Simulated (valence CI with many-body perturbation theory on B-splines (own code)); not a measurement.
E1 line list for Ds¹⁰⁴⁺

Computed by configuration interaction combined with many-body perturbation theory (CI+MBPT): four valence electrons over a frozen Dirac-Fock core [He], a basis of 11 s, 11 p, 9 d, 7 f, 5 g, 2 h, 1 i functions for each j, with the one-electron correlation potential Σ1 (screened to all orders), the two-electron term Σ2, the three-electron term Σ3, Breit, model QED; selected single and double excitations, second order for the rest (own B-spline code, finite nucleus).

No measured spectrum was set against this ion. As an estimate, large intervals hold to a few tenths of a per cent, small ones and those within an open d or f shell to about a per cent. Among the levels kept, up to 260 cm⁻¹ of a level comes from second order outside the variational space, and about a tenth of that is noise between levels of different J, which matters for small intervals.

Lines 101 to 150 of 207 in falling wavelength, among levels below 2782.1 Ry, chosen from the strongest by gf and those to the six lowest levels. Wavelengths and rates use the calculated energies. Electric multipoles are in the length gauge, E1 and E2 with the static RPA response of the core. Weak lines are less certain than strong ones. Lines between different terms over intervals too small for the method are left out, as are lines whose strength nearly cancels. The highest levels of a list are the least certain.

Levels are named by their leading jj configuration (3d3/2^4 stands for four electrons in 3d with j = 3/2), which in mixed levels can hold well under half, so a name can repeat and another be missing. Letters in brackets count levels of one name in rising energy.

```tsv
λ vac (nm)	Upper	Lower	A (s⁻¹)	log gf	Branch %
0.1458	(2s^2 2p1/2 3s) J=1	(2s^2 2p3/2^2) J=2	2.02e+09	-5.71	0.0
0.1438	(2s 2p1/2^2 3s) J=1	(2s 2p1/2 2p3/2^2) J=2 [a]	2.70e+09	-5.60	0.0
0.1349	(2s 2p1/2^2 3p1/2) J=1	(2s^2 2p3/2^2) J=2	2.33e+08	-6.72	0.0
0.1298	(2s^2 2p3/2^2) J=2	(2s 2p1/2^2 2p3/2) J=1	4.55e+12	-2.24	25.3
0.1294	(2s 2p3/2^3) J=2	(2p1/2^2 2p3/2^2) J=2	4.66e+12	-2.23	0.6
0.1288	(2s 2p3/2^3) J=1	(2p1/2^2 2p3/2^2) J=0	3.08e+12	-2.64	0.2
0.1282	(2s^2 2p3/2^2) J=0	(2s 2p1/2^2 2p3/2) J=1	9.65e+12	-2.62	52.1
0.1276	(2s^2 2p3/2^2) J=2	(2s 2p1/2^2 2p3/2) J=2	4.79e+12	-2.23	26.6
0.1273	(2s 2p3/2^3) J=1	(2p1/2^2 2p3/2^2) J=2	8.17e+12	-2.23	0.5
0.1163	(2s 2p1/2 2p3/2^2) J=2 [a]	(2s^2 2p1/2 2p3/2) J=2	4.54e+12	-2.34	1.8
0.1162	(2s 2p1/2 2p3/2^2) J=2 [a]	(2s^2 2p1/2 2p3/2) J=1	2.40e+14	-0.61	95.2
0.1159	(2s 2p1/2 2p3/2^2) J=3	(2s^2 2p1/2 2p3/2) J=2	2.36e+14	-0.48	99.3
0.1152	(2p1/2^2 2p3/2^2) J=2	(2s 2p1/2^2 2p3/2) J=1	7.16e+14	-0.15	48.8
0.1149	(2s 2p3/2^3) J=2	(2s^2 2p3/2^2) J=2	7.35e+14	-0.14	97.6
0.1148	(2p1/2 2p3/2^3) J=1	(2s 2p1/2 2p3/2^2) J=1 [b]	3.51e+14	-0.68	15.6
0.1148	(2p1/2 2p3/2^3) J=1	(2s 2p1/2 2p3/2^2) J=1 [a]	1.00e+15	-0.23	44.4
0.1148	(2p1/2 2p3/2^3) J=1	(2s 2p1/2 2p3/2^2) J=2 [b]	2.06e+14	-0.91	9.1
0.1147	(2p1/2 2p3/2^3) J=2	(2s 2p1/2 2p3/2^2) J=1 [b]	2.46e+14	-0.61	11.1
0.1147	(2p1/2 2p3/2^3) J=2	(2s 2p1/2 2p3/2^2) J=1 [a]	2.55e+14	-0.60	11.5
0.1147	(2p1/2 2p3/2^3) J=2	(2s 2p1/2 2p3/2^2) J=2 [b]	1.35e+15	0.12	60.6
0.1144	(2s 2p3/2^3) J=1	(2s^2 2p3/2^2) J=0	4.84e+14	-0.54	27.0
0.1144	(2p1/2 2p3/2^3) J=1	(2s 2p1/2 2p3/2^2) J=0	2.44e+14	-0.84	10.8
0.1143	(2s 2p1/2^2 2p3/2) J=1	(2s^2 2p1/2^2) J=0	9.96e+14	-0.23	100.0
0.1142	(2s 2p1/2 2p3/2^2) J=0	(2s^2 2p1/2 2p3/2) J=1	7.61e+14	-0.83	99.4
0.1139	(2s 2p1/2 2p3/2^2) J=2 [b]	(2s^2 2p1/2 2p3/2) J=2	1.38e+15	0.13	91.9
0.1139	(2p1/2^2 2p3/2^2) J=0	(2s 2p1/2^2 2p3/2) J=1	1.52e+15	-0.53	100.0
0.1139	(2s 2p1/2 2p3/2^2) J=1 [a]	(2s^2 2p1/2 2p3/2) J=2	9.75e+13	-1.24	6.6
0.1139	(2s 2p1/2 2p3/2^2) J=1 [b]	(2s^2 2p1/2 2p3/2) J=2	8.10e+14	-0.33	98.4
0.1138	(2s 2p1/2 2p3/2^2) J=2 [b]	(2s^2 2p1/2 2p3/2) J=1	1.19e+14	-0.94	7.9
0.1138	(2s 2p1/2 2p3/2^2) J=1 [a]	(2s^2 2p1/2 2p3/2) J=1	1.38e+15	-0.10	92.8
0.1138	(2s 2p1/2 2p3/2^2) J=1 [b]	(2s^2 2p1/2 2p3/2) J=1	8.32e+12	-2.31	1.0
0.1138	(2s 2p1/2^2 3p3/2) J=1	(2p1/2^2 2p3/2^2) J=0	3.07e+10	-4.75	0.0
0.1135	(2p1/2^2 2p3/2^2) J=2	(2s 2p1/2^2 2p3/2) J=2	7.50e+14	-0.14	51.1
0.1132	(2s 2p3/2^3) J=1	(2s^2 2p3/2^2) J=2	1.28e+15	-0.13	71.6
0.1127	(2p1/2 2p3/2^3) J=2	(2s 2p1/2 2p3/2^2) J=3	3.67e+14	-0.46	16.5
0.1125	(2s 2p1/2^2 3p3/2) J=1	(2p1/2^2 2p3/2^2) J=2	1.34e+11	-4.12	0.0
0.1124	(2p1/2 2p3/2^3) J=1	(2s 2p1/2 2p3/2^2) J=2 [a]	4.41e+14	-0.60	19.6
0.1123	(2p1/2 2p3/2^3) J=2	(2s 2p1/2 2p3/2^2) J=2 [a]	4.26e+12	-2.39	0.2
0.1122	(2s^2 2p1/2 3p3/2) J=2	(2s 2p1/2 2p3/2^2) J=1 [b]	2.09e+10	-4.71	0.0
0.1121	(2s^2 2p1/2 3p3/2) J=1	(2s 2p1/2 2p3/2^2) J=1 [b]	1.52e+10	-5.07	0.0
0.1121	(2s^2 2p1/2 3p3/2) J=2	(2s 2p1/2 2p3/2^2) J=1 [a]	7.28e+09	-5.16	0.0
0.1121	(2s^2 2p1/2 3p3/2) J=2	(2s 2p1/2 2p3/2^2) J=2 [b]	2.44e+10	-4.64	0.0
0.1121	(2s^2 2p1/2 3p3/2) J=1	(2s 2p1/2 2p3/2^2) J=1 [a]	1.39e+10	-5.10	0.0
0.1117	(2s^2 2p1/2 3p3/2) J=1	(2s 2p1/2 2p3/2^2) J=0	1.69e+10	-5.02	0.0
0.1102	(2s^2 2p1/2 3p3/2) J=2	(2s 2p1/2 2p3/2^2) J=3	8.68e+10	-4.10	0.1
0.1099	(2s^2 2p1/2 3p3/2) J=2	(2s 2p1/2 2p3/2^2) J=2 [a]	4.50e+09	-5.39	0.0
0.1098	(2s^2 2p1/2 3p3/2) J=1	(2s 2p1/2 2p3/2^2) J=2 [a]	9.70e+10	-4.28	0.1
0.1061	(2s 2p1/2^2 3d3/2) J=2	(2s 2p1/2 2p3/2^2) J=1 [b]	4.11e+09	-5.46	0.0
0.1060	(2s 2p1/2^2 3d3/2) J=1	(2s 2p1/2 2p3/2^2) J=1 [a]	1.52e+10	-5.11	0.0
0.1060	(2s 2p1/2^2 3d3/2) J=1	(2s 2p1/2 2p3/2^2) J=2 [b]	4.43e+09	-5.65	0.0
```

**Question.** How does gf follow from A for the line at 0.1458 nm?

**Answer.** gf = 1.4992 × (2J+1)_upper × A / σ², with σ = 68572592 cm⁻¹ and 2J+1 = 3: gf = 1.93e-06.

Run time: the run behind this took 3.1 min on one thread of Arm Neoverse V1. The host was shared, so the time is rough.
